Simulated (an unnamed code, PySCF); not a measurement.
C4H6BFO, SMILES O=C1CCCB1F. Atoms are numbered in the order given.

```xyz
13

O      1.9615     0.8968    -0.0937
C      0.9519     0.2257    -0.0593
C      0.8819    -1.2831     0.1941
C     -0.5400    -1.5545     0.7323
C     -1.4919    -0.5576     0.0161
B     -0.5920     0.6972    -0.2292
F     -0.9758     1.9207    -0.5382
H      1.7008    -1.6319     0.8415
H      1.0156    -1.7753    -0.7894
H     -0.8426    -2.6042     0.6015
H     -0.5600    -1.3551     1.8171
H     -1.7552    -0.9454    -0.9911
H     -2.4483    -0.3860     0.5337
```

The structure is a stationary point at B3LYP-D3(BJ)/def2-SVP. This is a generated structure with no PubChem entry under its InChIKey; it may be hypothetical. Other conformers were not sampled.

Two levels are set side by side: PBE-D3(BJ)/def2-SVP (unnamed code) and B3LYP-D3(BJ)/def2-SVP (unnamed code). Each level has its own optimised geometry; the coordinates shown are those of the second. Frequencies come from the Hessian of PySCF at each geometry. Differences are taken from unrounded values.

```json
[
 {"quantity": "mean bond length (Å)", "B3LYP-D3(BJ)": "1.305", "PBE-D3(BJ)": "1.312", "PBE-D3(BJ) minus B3LYP-D3(BJ)": "0.006"},
 {"quantity": "bond O1–C2 (Å)", "B3LYP-D3(BJ)": "1.213", "PBE-D3(BJ)": "1.223", "PBE-D3(BJ) minus B3LYP-D3(BJ)": "0.010"},
 {"quantity": "bond C2–C3 (Å)", "B3LYP-D3(BJ)": "1.532", "PBE-D3(BJ)": "1.535", "PBE-D3(BJ) minus B3LYP-D3(BJ)": "0.004"},
 {"quantity": "bond C2–B6 (Å)", "B3LYP-D3(BJ)": "1.623", "PBE-D3(BJ)": "1.629", "PBE-D3(BJ) minus B3LYP-D3(BJ)": "0.006"},
 {"quantity": "bond C3–C4 (Å)", "B3LYP-D3(BJ)": "1.544", "PBE-D3(BJ)": "1.545", "PBE-D3(BJ) minus B3LYP-D3(BJ)": "0.001"},
 {"quantity": "bond C4–C5 (Å)", "B3LYP-D3(BJ)": "1.553", "PBE-D3(BJ)": "1.554", "PBE-D3(BJ) minus B3LYP-D3(BJ)": "0.001"},
 {"quantity": "bond C5–B6 (Å)", "B3LYP-D3(BJ)": "1.563", "PBE-D3(BJ)": "1.566", "PBE-D3(BJ) minus B3LYP-D3(BJ)": "0.003"},
 {"quantity": "bond B6–F7 (Å)", "B3LYP-D3(BJ)": "1.319", "PBE-D3(BJ)": "1.328", "PBE-D3(BJ) minus B3LYP-D3(BJ)": "0.009"},
 {"quantity": "bond C3–H8 (Å)", "B3LYP-D3(BJ)": "1.101", "PBE-D3(BJ)": "1.109", "PBE-D3(BJ) minus B3LYP-D3(BJ)": "0.008"},
 {"quantity": "bond C3–H9 (Å)", "B3LYP-D3(BJ)": "1.108", "PBE-D3(BJ)": "1.116", "PBE-D3(BJ) minus B3LYP-D3(BJ)": "0.008"},
 {"quantity": "bond C4–H10 (Å)", "B3LYP-D3(BJ)": "1.100", "PBE-D3(BJ)": "1.108", "PBE-D3(BJ) minus B3LYP-D3(BJ)": "0.008"},
 {"quantity": "bond C4–H11 (Å)", "B3LYP-D3(BJ)": "1.103", "PBE-D3(BJ)": "1.111", "PBE-D3(BJ) minus B3LYP-D3(BJ)": "0.008"},
 {"quantity": "bond C5–H12 (Å)", "B3LYP-D3(BJ)": "1.111", "PBE-D3(BJ)": "1.119", "PBE-D3(BJ) minus B3LYP-D3(BJ)": "0.008"},
 {"quantity": "bond C5–H13 (Å)", "B3LYP-D3(BJ)": "1.101", "PBE-D3(BJ)": "1.109", "PBE-D3(BJ) minus B3LYP-D3(BJ)": "0.008"},
 {"quantity": "highest harmonic wavenumber (cm⁻¹)", "B3LYP-D3(BJ)": "3105", "PBE-D3(BJ)": "3046", "PBE-D3(BJ) minus B3LYP-D3(BJ)": "-59"},
 {"quantity": "mean harmonic wavenumber (cm⁻¹)", "B3LYP-D3(BJ)": "1311", "PBE-D3(BJ)": "1274", "PBE-D3(BJ) minus B3LYP-D3(BJ)": "-37"},
 {"quantity": "zero-point energy (kcal/mol)", "B3LYP-D3(BJ)": "61.84", "PBE-D3(BJ)": "60.11", "PBE-D3(BJ) minus B3LYP-D3(BJ)": "-1.73"}
]
```

Exact exchange shortens and stiffens bonds; PBE has none. Differences between two approximate levels are no errors against the true value.
